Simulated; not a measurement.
CH₇BO₂, singlet: a trajectory.

The input file, in.yaml:

```yaml
crystal:
  periodic: [false, false, false]
  atoms:
    - {symbol: B, position_ang: [0.234406, 1.184939, 0.086210]}
    - {symbol: O, position_ang: [0.377628, -0.604456, 0.028319]}
    - {symbol: C, position_ang: [-0.855689, -1.318801, 0.072703]}
    - {symbol: H, position_ang: [-0.724168, 1.327439, -0.638876]}
    - {symbol: H, position_ang: [0.067160, 1.329374, 1.275243]}
    - {symbol: H, position_ang: [0.818121, -0.737013, -0.819919]}
    - {symbol: O, position_ang: [1.448800, 1.581791, -0.487831]}
    - {symbol: H, position_ang: [-1.524389, -0.990830, -0.725767]}
    - {symbol: H, position_ang: [-0.665268, -2.390634, 0.003248]}
    - {symbol: H, position_ang: [-1.308636, -1.089998, 1.035123]}
    - {symbol: H, position_ang: [2.132037, 1.708188, 0.171546]}
basis:
  gaussian: {orbitals: def2-SVP}
hamiltonian: {xc: pbe0, dispersion: d4}
md: {n_steps: 25, timestep: 0.25, temperature: 8000, ensemble: nve, seed: 199, initial_velocities: maxwell_boltzmann}
```

Command:

```bash
dft run in.yaml --threads 4 --pin off --events-out ev --progress --plain --max-ram 9574MiB
```

The run's output:

```
Functional definition: PBE0
  name "PBE0"
  cite "Adamo & Barone, J. Chem. Phys. 110, 6158 (1999) doi:10.1063/1.478522"
  cite "Perdew, Burke & Ernzerhof, Phys. Rev. Lett. 77, 3865 (1996) doi:10.1103/PhysRevLett.77.3865"
  parent pbe
  parameter a = 0.25
  parameter kappa = 0.804
  parameter beta = 0.06672455060314922
  exchange = (1 - a)*pbe_x(kappa = kappa, mu = beta*pi^2/3) + a*exact_x
  correlation = pbe_c(beta = beta)
995 factors; integrals over basis functions are off by at most 3.7e-4 eV
mean field evaluation 1: about -5905.5546 eV, gradient 5.2e1 eV
mean field evaluation 2: about -5902.5702 eV, gradient 6.7e1 eV
mean field evaluation 4: about -5910.7812 eV, gradient 2.1e0 eV
mean field evaluation 8: about -5910.8339 eV, gradient 3.1e-2 eV
mean field -5910.83392172 eV, -217.2191401160 hartree, gradient 6.4e-5 eV, S^2 0.000000; 0 other end points of the search recorded, 0 dependent functions left out
the calculation of the forces begins
reference -5910.83394773 eV, -217.2191410718 hartree; 17, 17 occupied and 74, 74 virtual orbitals, 995 factors
md step     0: t =     0.00 fs  T =  8000.0 K  F+E_penalty+E_count = -5910.95247694 eV  E_kin = 9.306720 eV  conserved = -5901.64575702 eV  (24 SCF iters)
md step     1: t =     0.25 fs  T =  7920.4 K  F+E_penalty+E_count = -5910.85953156 eV  E_kin = 9.214167 eV  conserved = -5901.64536482 eV  (30 SCF iters, 3 dispersion substeps)
md step     2: t =     0.50 fs  T =  7710.1 K  F+E_penalty+E_count = -5910.61368359 eV  E_kin = 8.969503 eV  conserved = -5901.64418035 eV  (30 SCF iters, 3 dispersion substeps)
md step     3: t =     0.75 fs  T =  7385.6 K  F+E_penalty+E_count = -5910.23417930 eV  E_kin = 8.591962 eV  conserved = -5901.64221720 eV  (30 SCF iters, 3 dispersion substeps)
md step     4: t =     1.00 fs  T =  6973.9 K  F+E_penalty+E_count = -5909.75253011 eV  E_kin = 8.112979 eV  conserved = -5901.63955143 eV  (30 SCF iters, 3 dispersion substeps)
md step     5: t =     1.25 fs  T =  6511.1 K  F+E_penalty+E_count = -5909.21103737 eV  E_kin = 7.574604 eV  conserved = -5901.63643325 eV  (29 SCF iters, 3 dispersion substeps)
md step     6: t =     1.50 fs  T =  6039.0 K  F+E_penalty+E_count = -5908.65872658 eV  E_kin = 7.025383 eV  conserved = -5901.63334339 eV  (30 SCF iters, 3 dispersion substeps)
md step     7: t =     1.75 fs  T =  5598.2 K  F+E_penalty+E_count = -5908.14357670 eV  E_kin = 6.512652 eV  conserved = -5901.63092516 eV  (30 SCF iters, 3 dispersion substeps)
md step     8: t =     2.00 fs  T =  5219.9 K  F+E_penalty+E_count = -5907.70219402 eV  E_kin = 6.072499 eV  conserved = -5901.62969506 eV  (30 SCF iters, 3 dispersion substeps)
md step     9: t =     2.25 fs  T =  4919.6 K  F+E_penalty+E_count = -5907.35304072 eV  E_kin = 5.723215 eV  conserved = -5901.62982546 eV  (30 SCF iters, 3 dispersion substeps)
md step    10: t =     2.50 fs  T =  4696.3 K  F+E_penalty+E_count = -5907.09448448 eV  E_kin = 5.463403 eV  conserved = -5901.63108104 eV  (30 SCF iters, 3 dispersion substeps)
md step    11: t =     2.75 fs  T =  4533.9 K  F+E_penalty+E_count = -5906.90731165 eV  E_kin = 5.274425 eV  conserved = -5901.63288678 eV  (30 SCF iters, 3 dispersion substeps)
md step    12: t =     3.00 fs  T =  4408.3 K  F+E_penalty+E_count = -5906.76297834 eV  E_kin = 5.128355 eV  conserved = -5901.63462377 eV  (30 SCF iters, 3 dispersion substeps)
md step    13: t =     3.25 fs  T =  4295.6 K  F+E_penalty+E_count = -5906.63309398 eV  E_kin = 4.997224 eV  conserved = -5901.63587019 eV  (30 SCF iters, 3 dispersion substeps)
md step    14: t =     3.50 fs  T =  4177.2 K  F+E_penalty+E_count = -5906.49602967 eV  E_kin = 4.859554 eV  conserved = -5901.63647558 eV  (30 SCF iters, 3 dispersion substeps)
md step    15: t =     3.75 fs  T =  4042.7 K  F+E_penalty+E_count = -5906.33950968 eV  E_kin = 4.703003 eV  conserved = -5901.63650622 eV  (30 SCF iters, 3 dispersion substeps)
md step    16: t =     4.00 fs  T =  3888.6 K  F+E_penalty+E_count = -5906.15996169 eV  E_kin = 4.523821 eV  conserved = -5901.63614107 eV  (26 SCF iters, 3 dispersion substeps)
md step    17: t =     4.25 fs  T =  3717.3 K  F+E_penalty+E_count = -5905.96008958 eV  E_kin = 4.324507 eV  conserved = -5901.63558285 eV  (30 SCF iters, 3 dispersion substeps)
md step    18: t =     4.50 fs  T =  3533.8 K  F+E_penalty+E_count = -5905.74597057 eV  E_kin = 4.110963 eV  conserved = -5901.63500766 eV  (30 SCF iters, 3 dispersion substeps)
md step    19: t =     4.75 fs  T =  3343.7 K  F+E_penalty+E_count = -5905.52446280 eV  E_kin = 3.889918 eV  conserved = -5901.63454473 eV  (31 SCF iters, 3 dispersion substeps)
md step    20: t =     5.00 fs  T =  3152.1 K  F+E_penalty+E_count = -5905.30126827 eV  E_kin = 3.666996 eV  conserved = -5901.63427245 eV  (31 SCF iters, 3 dispersion substeps)
md step    21: t =     5.25 fs  T =  2961.8 K  F+E_penalty+E_count = -5905.07974439 eV  E_kin = 3.445525 eV  conserved = -5901.63421898 eV  (32 SCF iters, 3 dispersion substeps)
md step    22: t =     5.50 fs  T =  2773.1 K  F+E_penalty+E_count = -5904.86047010 eV  E_kin = 3.226111 eV  conserved = -5901.63435918 eV  (31 SCF iters, 3 dispersion substeps)
md step    23: t =     5.75 fs  T =  2584.8 K  F+E_penalty+E_count = -5904.64164012 eV  E_kin = 3.007039 eV  conserved = -5901.63460110 eV  (32 SCF iters, 3 dispersion substeps)
md step    24: t =     6.00 fs  T =  2394.6 K  F+E_penalty+E_count = -5904.42051280 eV  E_kin = 2.785732 eV  conserved = -5901.63478120 eV  (32 SCF iters, 3 dispersion substeps)
md step    25: t =     6.25 fs  T =  2201.7 K  F+E_penalty+E_count = -5904.19599706 eV  E_kin = 2.561321 eV  conserved = -5901.63467565 eV  (27 SCF iters, 3 dispersion substeps)
Total energy: -5904.19602378 eV, -216.9752018660 hartree
Atom 0 at     0.310008     1.301360     0.021399 Å, force    -8.312407     0.252461     2.854810 eV/Å
Atom 1 at     0.467607    -0.615491    -0.039491 Å, force    -4.813642    -1.825712     2.533766 eV/Å
Atom 2 at    -0.949440    -1.382063     0.067855 Å, force     1.059608    -0.443284     1.933501 eV/Å
Atom 3 at    -1.441950     1.563970    -0.278247 Å, force     3.189481    -0.820106    -0.309444 eV/Å
Atom 4 at     0.302168     1.915139     1.181251 Å, force    -0.852800    -1.346699     0.226459 eV/Å
Atom 5 at     0.806556    -1.012750    -0.801334 Å, force     1.528471    -0.478720    -2.346764 eV/Å
Atom 6 at     1.454475     1.552404    -0.440720 Å, force     5.244028     1.738224    -0.730729 eV/Å
Atom 7 at    -1.567575    -1.180177    -1.073430 Å, force     1.290211    -0.187182     4.450938 eV/Å
Atom 8 at    -1.015171    -2.510293     0.463118 Å, force     1.544884     1.080251    -2.608758 eV/Å
Atom 9 at    -1.063859    -1.292190     1.318577 Å, force    -1.327384     2.037816    -3.419240 eV/Å
Atom 10 at     1.562795     1.819681     0.572009 Å, force     1.449550    -0.007049    -2.584539 eV/Å
Dipole moment:     0.101820    -0.928427     0.049859 e Å

[the SCF lines of later steps are left out]
```

The lines “mean field evaluation” count trial sets of orbitals through the whole run, from several starts and some on an approximate energy, so they need not fall steadily or lie above the final value.

The run took about 25 s on 4 CPU threads of an Arm Neoverse V1 (shared host).


The run ended normally. The set temperature is far above any at which the molecule holds together: the atoms start with that much kinetic energy, which flows into stretching the bonds.